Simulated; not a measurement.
Species: Es II. Configuration: [Rn] 5f11 7s1.

Method: scalar-relativistic Kohn-Sham, BLYP, spin-unpolarised, spherical densities, point nucleus; computed with a radial shooting solver on a logarithmic mesh with Libxc functionals.

Energy parts (eV):
part                       energy
total                  -920620.44
kinetic                1124798.12
electron-nucleus      -2368876.65
Hartree                 338198.85
exchange-correlation    -14740.77

Orbitals (lengths in bohr, moments of r in powers of bohr; r(max) is where P^2 peaks):
orbital  occ.  eigenvalue (eV)    r(max)
1s          2        -139393.7  0.007034
2s          2        -26828.35   0.04287
2p          6        -21609.99   0.03756
3s          2        -6932.423    0.1221
3p          6        -5510.159    0.1269
3d         10        -4425.138    0.1042
4s          2        -1843.313    0.2709
4p          6        -1380.896    0.2936
4d         10        -967.7001    0.2961
4f         14        -547.0979    0.2536
5s          2        -426.3063    0.5523
5p          6        -278.6324    0.6187
5d         10        -137.9674    0.6905
6s          2         -64.7791     1.161
6p          6         -31.1145     1.420
5f         11         -11.0565    0.8473
7s          1          -9.5357     3.058
6d          0          -6.3358     2.269
7p          0          -5.1586     4.315

The highest occupied level is 7s at -9.536 eV. The density falls to 0.001 e/bohr^3 at r = 4.38 bohr. Summed over all electrons, <r^2> = 68.23 bohr^2, which gives a Langevin (diamagnetic) susceptibility term of -54 x 10^-6 cm^3/mol. For comparison, the ionisation energy in NIST's Atomic Spectra Database is 12.2 eV (semi-empirical). In exact Kohn-Sham theory the highest level is minus the ionisation energy, but local and semilocal functionals leave it too shallow, through self-interaction and a potential that decays too fast; potentials with the right tail come closer.

Beside tabulated values, note that spin-unpolarised runs miss the spin-polarisation part of the exchange energy of open shells, and scalar-relativistic runs lack spin-orbit coupling.

The run behind this took 0.21 s of wall time on one thread of Arm Neoverse V2. The host was shared, so the time is rough.
